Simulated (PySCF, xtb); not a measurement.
C2H3F2, SMILES FC([CH2])F, multiplicity 2.

Harmonic wavenumbers (cm⁻¹) from xtb 6.7.1 with GFN2-xTB at its own minimum, in rising order: 75, 353, 415, 462, 588, 861, 927, 1052, 1133, 1227, 1249, 1336, 2747, 3158, 3219.

What does B3LYP-D3(BJ)/def2-SVP in PySCF give at its own minimum? (The exact figures need the calculation; the answer reports its results.)

127, 355, 466, 544, 622, 893, 1052, 1133, 1161, 1364, 1388, 1450, 3054, 3157, 3285. Paired by order, the mean absolute difference is 83 cm⁻¹ and the zero-point energies are 26.9 and 28.7 kcal/mol.
